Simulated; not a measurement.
The inner images of a band of CH$_{6}$BNSi (10 atoms, charge 0, multiplicity 1) are given out of order.

Method: RHF/STO-3G.

Initial state:

```xyz
10
Properties=species:S:1:pos:R:3
N -0.496 1.505 0.069
C 0.259 0.249 0.301
B -0.553 -1.032 0.732
Si 0.328 -1.136 -0.922
H 0.142 2.180 -0.388
H -0.697 1.933 0.990
H 1.186 0.373 0.861
H -1.291 -1.345 1.563
H -0.399 -1.032 -2.137
H 1.604 -1.745 -1.067
```

Final state:

```xyz
10
Properties=species:S:1:pos:R:3
N -0.214 1.638 0.489
C 0.318 0.255 0.404
B -0.477 -1.018 0.824
Si 0.290 -1.079 -0.892
H 0.313 2.224 -0.183
H -1.179 1.637 0.116
H 1.308 0.223 0.859
H -1.274 -1.321 1.603
H -0.564 -0.978 -2.023
H 1.562 -1.633 -1.194
```

**Question.** Put them in order from the first end to the last, with their energies above the first end.
A.
```xyz
10
Properties=species:S:1:pos:R:3
N -0.103 1.677 0.443
C 0.331 0.265 0.359
B -0.501 -0.979 0.777
Si 0.323 -1.106 -0.904
H 0.041 2.162 -0.457
H -1.110 1.741 0.647
H 1.316 0.167 0.820
H -1.346 -1.238 1.520
H -0.475 -1.066 -2.079
H 1.607 -1.674 -1.123
```
B.
```xyz
10
Properties=species:S:1:pos:R:3
N -0.369 1.523 0.126
C 0.317 0.253 0.320
B -0.509 -1.008 0.756
Si 0.339 -1.141 -0.910
H 0.144 2.266 -0.348
H -0.960 1.865 0.883
H 1.280 0.261 0.840
H -1.321 -1.262 1.537
H -0.456 -1.086 -2.087
H 1.618 -1.722 -1.115
```
C.
```xyz
10
Properties=species:S:1:pos:R:3
N -0.461 1.509 0.050
C 0.285 0.252 0.293
B -0.527 -1.017 0.744
Si 0.338 -1.149 -0.916
H 0.189 2.234 -0.292
H -0.832 1.872 0.943
H 1.227 0.349 0.837
H -1.309 -1.284 1.550
H -0.440 -1.074 -2.102
H 1.613 -1.744 -1.103
```
D.
```xyz
10
Properties=species:S:1:pos:R:3
N -0.150 1.655 0.486
C 0.340 0.258 0.392
B -0.484 -0.993 0.806
Si 0.304 -1.089 -0.895
H 0.189 2.180 -0.339
H -1.178 1.654 0.382
H 1.335 0.191 0.832
H -1.331 -1.252 1.547
H -0.524 -1.010 -2.048
H 1.583 -1.645 -1.161
```
E.
```xyz
10
Properties=species:S:1:pos:R:3
N -0.250 1.579 0.251
C 0.320 0.256 0.325
B -0.501 -1.002 0.763
Si 0.338 -1.138 -0.909
H 0.086 2.259 -0.417
H -1.044 1.844 0.819
H 1.291 0.221 0.831
H -1.317 -1.258 1.538
H -0.461 -1.101 -2.084
H 1.620 -1.711 -1.115
```

**Answer.** C (+0.02 eV), B (+0.24 eV), E (+0.45 eV), A (+0.15 eV), D (+0.11 eV).

Run time: 42 s on 1 thread of Arm Neoverse V1 (shared host), peak memory 0.08 GiB.
